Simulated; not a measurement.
Reactions of C₂H₇BFIn (`C[B]([InH2])CF`).

Program: an electronic-structure code. Geometries: PBE0-D4/def2-TZVP. ΔE: electronic, gas phase. CCSD(T)/CBS is the MP2 limit (def2-TZVPP, def2-QZVPP) plus CCSD(T) − MP2 in def2-TZVPP, frozen cores. This one scheme is used for every species, atoms too. For atomizations the MP2-based limit and the directly extrapolated one differ by several kJ/mol either way, and by 10 to 25 for some Ge, Se and Sn compounds, so smaller differences from it don't rank the levels. DFT in def2-TZVPP. B3LYP here is the variant with VWN-RPA as its local correlation; programs differ in this. Open shells (•) are unrestricted, without spin–orbit coupling. Spin–orbit coupling would lower the free atoms: a little for B, C, F; strongly for In. def2 core potentials past Kr. For In outer-core shells are correlated without core-valence functions, so the limit isn't a true one: a few kJ/mol of doubt a bond, and 10 to 20 or more in all where bonds break to atoms. One conformer a species, not always the lowest.

| reaction | CCSD(T)/CBS(def2) (kcal/mol) |
| --- | --- |
| `C[B]([InH2])CF` + HCl → `C[B](Cl)[InH2]` + `CF` | -20.6 |
| `C[B]([InH2])CF` + `C=C(N)O` → `C=C(N)OCF` + `C[BH][InH2]` | ? |
| `C[B]([InH2])CF` + H₂ → `C[BH][InH2]` + `CF` | ? |
| `C[B]([InH2])CF` + `C=C` → `C=C[B](C)[InH2]` + `CF` | -2.3 |
| `C[B]([InH2])CF` + `CN[SiH3]` → `C[N]([SiH3])[InH2]` + `CBCF` | -9.5 |
| `C[B]([InH2])CF` + H₂ → `CBCF` + `[InH3]` | -3.0 |
| `C[B]([InH2])CF` + `C[S][AlH][OH]` → `C[S][AlH][O][InH2]` + `CBCF` | ? |
| `C[B]([InH2])CF` + SiH₄ → `CB([SiH3])CF` + `[InH3]` | 5.3 |
| `C[B]([InH2])CF` → B• + 2 C• + F• + 7 H• + In• | 959.9 |
| `C[B]([InH2])CF` → `C[BH][InH2]` + `[CH]F` | 99.9 |

Task: Fill in the missing values. (Estimate.)

Result: the program gave: `C[B]([InH2])CF` + `C=C(N)O` → `C=C(N)OCF` + `C[BH][InH2]`: +17.4 kcal/mol; `C[B]([InH2])CF` + H₂ → `C[BH][InH2]` + `CF`: -0.2 kcal/mol; `C[B]([InH2])CF` + `C[S][AlH][OH]` → `C[S][AlH][O][InH2]` + `CBCF`: -14.1 kcal/mol.

Largest T1 diagnostic: 0.018, for `[CH]F`.

Wall-clock times of runs on species here (2 to 13 atoms): PBE0-D4/def2-TZVPP single point (19 runs), 0.05 to 5.5 s each on 2 to 4 threads; MP2/def2-QZVPP single point (11 runs), 13 to 36 s each on 2 to 4 threads; PBE0-D4/def2-TZVP relaxation (19 runs), 0.15 s to 3.1 min each on 2 to 4 threads, plus one NVIDIA H100 GPU for one of the runs; PBE0-D4/def2-TZVP vibrational analysis (18 runs), 0.15 s to 4 min each on 2 to 4 threads, plus one NVIDIA H100 GPU for one of the runs. They ran on various AMD EPYC, Arm Neoverse and Intel Xeon processors (where recorded). Some hosts and some GPUs were shared, and the program was a development build.
